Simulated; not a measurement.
Calculated with an electronic-structure code (gas phase, PBE0-D4/def2-TZVP geometries, no zero-point term in ΔE). CBS: MP2 limit from def2 TZ/QZ plus the TZ coupled-cluster correction, frozen cores. DFT in def2-TZVPP.

`B[SiH](C)[SiH3]` + `C=C([SiH3])[SiH3]` → `B[SiH2]C` + `[SiH3]C=C([SiH3])[SiH3]`  (redistribution)

```
  level  ΔE (kcal/mol)
ωB97X-V            5.3
 B2PLYP            5.2
```

(1) What does CCSD(T)/CBS give? (An estimate is asked.)

Largest T1 diagnostic among the species: 0.013.

## Answers

(1) The calculation gave: +5.1 kcal/mol. The listed levels differ from it by 0.2, 0.1 kcal/mol.

From PBE to PBE0 (25 % exact exchange), in def2-TZVPP and without D4, ΔE moves by −0.8 kcal/mol.

CCSD(T)/CBS has its own doubt, a few kJ/mol and more with outer-core shells, so smaller differences from it don't rank the levels.

Wall times of runs on species here: PBE0-D4/def2-TZVP vibrational analysis (2 runs), 82 s to 2.6 min each. They ran on 2 to 4 threads of Arm Neoverse V1 or Arm Neoverse V2. Shared hosts; development build.
